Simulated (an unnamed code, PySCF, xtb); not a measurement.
Reaction R1 → P1 + P2, each structure at its B3LYP-D3(BJ)/def2-SVP stationary point, reached from a drawn start (curvature not checked).
R1, C9H21InN6 (SMILES CN=C[N-]C.CN=C[N-]C.CN=C[N-]C.[In+3]) (charge 0, multiplicity 1):
| atom | x (Å) | y (Å) | z (Å) |
|---|---|---|---|
| In | 0.0002 | -0.0001 | 0.0002 |
| N | 2.0082 | 0.3555 | 1.0336 |
| N | 1.9703 | -0.5282 | -1.0328 |
| C | 2.6761 | -0.1162 | 0.0005 |
| H | 3.7835 | -0.1641 | 0.0008 |
| C | 2.6349 | 0.8799 | 2.2138 |
| H | 2.3619 | 1.9383 | 2.3810 |
| H | 2.3232 | 0.3258 | 3.1187 |
| H | 3.7390 | 0.8277 | 2.1587 |
| C | 2.5498 | -1.1049 | -2.2127 |
| H | 3.6545 | -1.1461 | -2.1581 |
| H | 2.1884 | -2.1367 | -2.3786 |
| H | 2.2856 | -0.5274 | -3.1180 |
| N | -1.3116 | 1.5611 | 1.0335 |
| N | -0.5278 | 1.9699 | -1.0331 |
| C | -1.2375 | 2.3752 | 0.0002 |
| H | -1.7500 | 3.3580 | 0.0004 |
| C | -2.0774 | 1.8424 | 2.2146 |
| H | -2.5856 | 2.8240 | 2.1590 |
| H | -2.8563 | 1.0761 | 2.3841 |
| H | -1.4402 | 1.8515 | 3.1185 |
| C | -0.3200 | 2.7589 | -2.2141 |
| H | -0.6902 | 2.2408 | -3.1183 |
| H | -0.8357 | 3.7367 | -2.1594 |
| H | 0.7541 | 2.9608 | -2.3824 |
| N | -0.6961 | -1.9175 | 1.0323 |
| N | -1.4425 | -1.4411 | -1.0336 |
| C | -1.4387 | -2.2591 | -0.0009 |
| H | -2.0343 | -3.1940 | -0.0013 |
| C | -0.5552 | -2.7232 | 2.2120 |
| H | -0.8785 | -2.1766 | 3.1173 |
| H | -1.1530 | -3.6530 | 2.1566 |
| H | 0.4978 | -3.0168 | 2.3784 |
| C | -2.2321 | -1.6529 | -2.2136 |
| H | -2.9443 | -0.8233 | -2.3786 |
| H | -1.5999 | -1.7125 | -3.1190 |
| H | -2.8208 | -2.5886 | -2.1598 |
P1, C6H15InN4 (SMILES CN=C[N-]C.CN=C[N-]C.[InH+2]) (charge 0, multiplicity 1):
| atom | x (Å) | y (Å) | z (Å) |
|---|---|---|---|
| In | 0.0252 | -1.3159 | 0.0086 |
| H | 0.0586 | -3.0398 | 0.0204 |
| N | 1.4440 | -0.0448 | 1.1610 |
| N | 1.9272 | -0.3750 | -1.0108 |
| C | 2.2391 | 0.1942 | 0.1290 |
| H | 3.1257 | 0.8514 | 0.2335 |
| C | 1.5715 | 0.5989 | 2.4391 |
| H | 2.4513 | 1.2680 | 2.4755 |
| H | 0.6798 | 1.2091 | 2.6740 |
| H | 1.6812 | -0.1365 | 3.2567 |
| C | 2.7325 | -0.2419 | -2.1935 |
| H | 3.5876 | 0.4454 | -2.0445 |
| H | 3.1452 | -1.2152 | -2.5184 |
| H | 2.1379 | 0.1480 | -3.0398 |
| N | -1.9122 | -0.4360 | 1.0159 |
| N | -1.4413 | -0.1160 | -1.1601 |
| C | -2.2452 | 0.1060 | -0.1311 |
| H | -3.1564 | 0.7271 | -0.2443 |
| C | -2.7224 | -0.3181 | 2.1969 |
| H | -2.1448 | 0.1095 | 3.0367 |
| H | -3.6055 | 0.3303 | 2.0377 |
| H | -3.0939 | -1.3027 | 2.5371 |
| C | -1.5920 | 0.5069 | -2.4459 |
| H | -1.6679 | -0.2420 | -3.2550 |
| H | -2.4992 | 1.1376 | -2.4925 |
| H | -0.7262 | 1.1516 | -2.6859 |
P2: C3H6N2 (SMILES CN=C=NC), charge 0, multiplicity 1.

P less R. No zero-point or thermal terms; no spin–orbit coupling. One arrangement of each flexible species, with no search for the lowest. No counterpoise correction.

Cores are frozen in the correlated methods. In cc and def2 sets filled d and f shells under p-block atoms count as core.

Codes used: the unnamed code with Gaussian orbitals; PySCF for the D3/D4 terms; xtb for the GFN methods. All values are computed, each at the level named. Elements past Kr take the def2 small-core potentials, without spin–orbit coupling.

**Question.** One of these levels gives 47.29 kcal/mol for the reaction energy. Name it.
A. PBE0-D4/def2-TZVPP
B. MP2/def2-SVP
C. GFN1-xTB
D. HF/def2-SVP

**Answer.** B, MP2/def2-SVP. The others give 17.65 (GFN1-xTB), 37.48 (HF/def2-SVP), 42.97 (PBE0-D4/def2-TZVPP)
